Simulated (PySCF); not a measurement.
## Basis-set dependence of population analyses: `C=C(C)[SiH2]C`

Compound: C4H10Si.
Z-matrix (Å and degrees, PBE0-D3(BJ)/def2-SVP geometry), rows numbered from 1:
```
C 
C   1  1.3407
C   2  1.5030  1  121.98
Si  2  1.8825  1  119.79  3  -179.97
C   4  1.8815  2  111.23  1  -122.87
H   1  1.0946  2  122.02  3  -179.95
H   1  1.0977  2  121.58  3     0.09
H   3  1.1032  2  111.22  1  -122.76
H   3  1.1031  2  111.21  1   118.92
H   3  1.1011  2  111.90  1    -1.81
H   4  1.5001  2  109.27  1   117.13
H   4  1.4962  2  108.60  1    -0.98
H   5  1.1008  4  110.76  2    58.27
H   5  1.1009  4  110.84  2   178.44
H   5  1.1011  4  110.90  2   -61.85
```

PBE0 throughout (PySCF), one geometry, spherical d and f functions. The structure is a single PBE0-D3(BJ)/def2-SVP conformer in the gas phase; no vibrational or solvent corrections. The first 7 of 10 kinds of atom are listed.

Mulliken charges (e):

```
        basis  functions      C1      C2      C3     Si4      C5      H6      H7
       STO-3G         39  -0.178  -0.161  -0.242  +0.622  -0.397  +0.071  +0.070
        6-31G         69  -0.344  -0.197  -0.539  +0.710  -0.816  +0.160  +0.152
       6-31G*         94  -0.405  -0.040  -0.584  +0.477  -0.768  +0.174  +0.163
     def2-SVP        124  -0.060  -0.356  -0.015  +0.480  -0.359  +0.049  +0.041
6-311+G(2d,p)        203  -0.469  +0.354  -0.753  +0.592  -0.767  +0.128  +0.110
    def2-TZVP        221  -0.289  -0.033  -0.388  +0.228  -0.514  +0.130  +0.115
```

IAO charges (e):

| basis | functions | C1 | C2 | C3 | Si4 | C5 | H6 | H7 |
| --- | --- | --- | --- | --- | --- | --- | --- | --- |
| STO-3G | 39 | -0.261 | -0.255 | -0.395 | +0.754 | -0.646 | +0.123 | +0.123 |
| 6-31G | 69 | -0.307 | -0.214 | -0.431 | +0.625 | -0.704 | +0.147 | +0.141 |
| 6-31G* | 94 | -0.291 | -0.243 | -0.411 | +0.740 | -0.708 | +0.142 | +0.135 |
| def2-SVP | 124 | -0.288 | -0.242 | -0.401 | +0.753 | -0.699 | +0.138 | +0.132 |
| 6-311+G(2d,p) | 203 | -0.311 | -0.245 | -0.423 | +0.771 | -0.730 | +0.147 | +0.140 |
| def2-TZVP | 221 | -0.309 | -0.248 | -0.423 | +0.780 | -0.733 | +0.147 | +0.140 |

Hirshfeld charges (e):

| basis | functions | C1 | C2 | C3 | Si4 | C5 | H6 | H7 |
| --- | --- | --- | --- | --- | --- | --- | --- | --- |
| STO-3G | 39 | -0.080 | -0.081 | -0.040 | +0.378 | -0.125 | +0.019 | +0.019 |
| 6-31G | 69 | -0.098 | -0.081 | -0.095 | +0.298 | -0.194 | +0.043 | +0.040 |
| 6-31G* | 94 | -0.093 | -0.083 | -0.095 | +0.292 | -0.194 | +0.044 | +0.040 |
| def2-SVP | 124 | -0.099 | -0.077 | -0.112 | +0.330 | -0.206 | +0.041 | +0.040 |
| 6-311+G(2d,p) | 203 | -0.101 | -0.093 | -0.116 | +0.333 | -0.210 | +0.043 | +0.042 |
| def2-TZVP | 221 | -0.102 | -0.087 | -0.118 | +0.327 | -0.213 | +0.043 | +0.043 |

ESP-fitted charges (e):

| basis | functions | C1 | C2 | C3 | Si4 | C5 | H6 | H7 |
| --- | --- | --- | --- | --- | --- | --- | --- | --- |
| STO-3G | 39 | -0.401 | +0.140 | -0.475 | +0.457 | -0.408 | +0.116 | +0.137 |
| 6-31G | 69 | -0.523 | +0.062 | -0.389 | +0.502 | -0.517 | +0.183 | +0.204 |
| 6-31G* | 94 | -0.534 | +0.120 | -0.435 | +0.438 | -0.477 | +0.183 | +0.205 |
| def2-SVP | 124 | -0.500 | +0.094 | -0.379 | +0.446 | -0.440 | +0.170 | +0.192 |
| 6-311+G(2d,p) | 203 | -0.613 | +0.175 | -0.467 | +0.443 | -0.484 | +0.202 | +0.227 |
| def2-TZVP | 221 | -0.604 | +0.181 | -0.461 | +0.443 | -0.470 | +0.197 | +0.223 |

Which scheme is steadiest as the basis changes?

Largest range over the bases for any column: Hirshfeld 0.09 e, IAO 0.16 e, ESP-fitted 0.21 e, Mulliken 0.74 e. Hirshfeld charges move least and Mulliken charges most, counted in e. Without the minimal STO-3G basis the ranges are Hirshfeld 0.04, IAO 0.16, ESP-fitted 0.12, Mulliken 0.74 e.

How much do the charges still move between the two largest bases, 6-311+G(2d,p) and def2-TZVP?

At most, over all atoms: Mulliken 0.387 e, IAO 0.010 e, Hirshfeld 0.006 e, ESP-fitted 0.014 e.

What do the same runs give for the total energy, the frontier levels and the dipole moment?

| basis | energy (Eh) | HOMO (eV) | LUMO (eV) | μ (D) |
| --- | --- | --- | --- | --- |
| STO-3G | -442.3913 | -5.33 | 3.65 | 0.45 |
| 6-31G | -447.5127 | -7.19 | 0.42 | 0.90 |
| 6-31G* | -447.5761 | -7.19 | 0.32 | 0.90 |
| def2-SVP | -447.3956 | -7.38 | 0.06 | 0.88 |
| 6-311+G(2d,p) | -447.6537 | -7.43 | -0.26 | 0.88 |
| def2-TZVP | -447.6662 | -7.43 | -0.14 | 0.89 |

The dipole is fixed by the density alone, so its range of 0.45 D shows that the density itself changes with the basis, not only its division among atoms.

Wall times with 15 atoms in the input: PBE0/STO-3G NMR shielding, 3.3 s; PBE0/6-31G NMR shielding, 6 s; PBE0/6-31G* NMR shielding, 8 s; PBE0/def2-SVP NMR shielding, 9.7 s; PBE0/6-311+G(2d,p) NMR shielding, 21 s; PBE0/def2-TZVP NMR shielding, 25 s. They ran on one thread (processor not recorded). Each time covers all that its run computed.
